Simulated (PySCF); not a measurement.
Predicted microwave data (PBE0-D3(BJ)/def2-SVP geometry optimisation, gas phase in PySCF) for one isomer of C5H7F2NOSi:

```
Rotational constants : A = 1471, B = 1056, C = 871.6 MHz
Dipole components    : |μa| = 0.47 D, |μb| = 2.05 D, |μc| = 2.05 D
Inertial defect      : -242.25 u·Å²
κ                    : -0.39
```

Question: Which candidate fits, each taken in the one conformer that was computed?
A. `[N:1]#[C:2][C:3]([F:4])([F:5])[O:6][C@H:7]1[CH2:8][CH2:9][SiH2:10]1` with C2–C3–O6–C7 179°, C3–O6–C7–C8 -172°, O6–C7–C8–C9 151°, C7–C8–C9–Si10 -26°, C8–C9–Si10–C7 21°, O6–C7–Si10–C9 -136°
B. `[N:1]#[C:2][Si@@H:3]1[CH2:4][C@H:5]([F:6])[O:7][CH2:8][C@@H:9]1[F:10]` with C2–Si3–C4–C5 -75°, Si3–C4–C5–F6 72°, C4–C5–O7–C8 69°, C5–O7–C8–C9 -74°
C. `[N:1]#[C:2][Si@@H:3]1[CH2:4][C@@H:5]([F:6])[O:7][CH2:8][C@H:9]1[F:10]` with C2–Si3–C4–C5 -159°, Si3–C4–C5–F6 -68°, C4–C5–O7–C8 -70°, C5–O7–C8–C9 72°
D. `[N:1]#[C:2][C@:3]1([CH:4]([F:5])[F:6])[CH2:7][O:8][SiH2:9][CH2:10]1` with C2–C3–C4–F5 -65°, C2–C3–C7–O8 -78°, C3–C7–O8–Si9 -27°, C7–O8–Si9–C10 5°, O8–Si9–C10–C3 18°
E. `[N:1]#[C:2][Si@@H:3]1[CH2:4][C@@H:5]([F:6])[O:7][CH2:8][C@@H:9]1[F:10]` with C2–Si3–C4–C5 -161°, Si3–C4–C5–F6 -63°, C4–C5–O7–C8 -70°, C5–O7–C8–C9 65°
F. `[N:1]#[C:2][C@@:3]1([CH:4]([F:5])[F:6])[CH2:7][CH2:8][O:9][SiH2:10]1` with C2–C3–C4–F5 177°, C2–C3–C7–C8 80°, C3–C7–C8–O9 43°, C7–C8–O9–Si10 -30°, C8–O9–Si10–C3 8°

Answer: F. It is N#C[C@@]1(C(F)F)CCO[SiH2]1, an asymmetric top, point group C1. The candidates at the same level (rigid rotor, commonest isotopes):

```csv
SMILES,A (MHz),B (MHz),C (MHz),μa (D),μb (D),μc (D),Δ (u·Å²),point group,rotor
N#C[Si@@H]1C[C@H](F)OC[C@@H]1F,1356,1110,834.1,2.74,1.53,3.74,-222.20,C1,asymmetric top
N#C[C@]1(C(F)F)CO[SiH2]C1,1674,943.5,774.6,0.33,2.82,1.95,-185.14,C1,asymmetric top
N#C[Si@@H]1C[C@@H](F)OC[C@@H]1F,1886,882.6,701.6,3.04,0.37,1.18,-120.21,C1,asymmetric top
N#CC(F)(F)O[C@H]1CC[SiH2]1,2550,659.9,616.5,4.14,0.16,0.95,-144.33,C1,near-prolate asymmetric top
N#C[Si@@H]1C[C@@H](F)OC[C@H]1F,1630,883.4,657.3,2.90,0.87,0.51,-113.25,C1,asymmetric top
N#C[C@@]1(C(F)F)CCO[SiH2]1,1471,1056,871.6,0.47,2.05,2.05,-242.25,C1,asymmetric top
```

`N#C[Si@@H]1C[C@H](F)OC[C@@H]1F` has A 8 % too low; `N#CC(F)(F)O[C@H]1CC[SiH2]1` has A 73 % too high; `N#C[C@]1(C(F)F)CO[SiH2]C1` has A 14 % too high; `N#C[Si@@H]1C[C@@H](F)OC[C@@H]1F` has A 28 % too high; `N#C[Si@@H]1C[C@@H](F)OC[C@H]1F` has C 25 % too low. No structure here is proved a minimum.

Time and hardware: 6 timed runs behind this (PBE0-D3(BJ)/def2-SVP geometry optimisation; inputs of 17 atoms) took 87 s to 4 min of wall time each (median 2.7 min), on one thread of various Arm Neoverse and Intel Xeon processors. The hosts were shared with other jobs.
